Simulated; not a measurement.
The input:
Input:
```yaml
crystal:
  periodic: [false, false, false]
  atoms:
    - {symbol: O, position_ang: [-0.02311961, 0.70996455, -0.01256427]}
    - {symbol: O, position_ang: [0.02311961, -0.70996455, 0.01256427]}
    - {symbol: H, position_ang: [0.91389752, 0.94248526, -0.03262698]}
    - {symbol: H, position_ang: [-0.91389752, -0.94248526, 0.03262698]}
basis:
  gaussian:
    orbitals: 6-311+G_2d_p_.json
hamiltonian:
  xc: b3lyp
```
The basis file holds 6-311+G(2d,p) in the JSON format of the Basis Set Exchange. The molecule is hydrogen peroxide, held here in a planar trans geometry and not in its twisted equilibrium shape.

Task: What does this run give for the total energy, number of basis functions?

Result: 
total energy: -151.603718 Ha
number of basis functions: 66
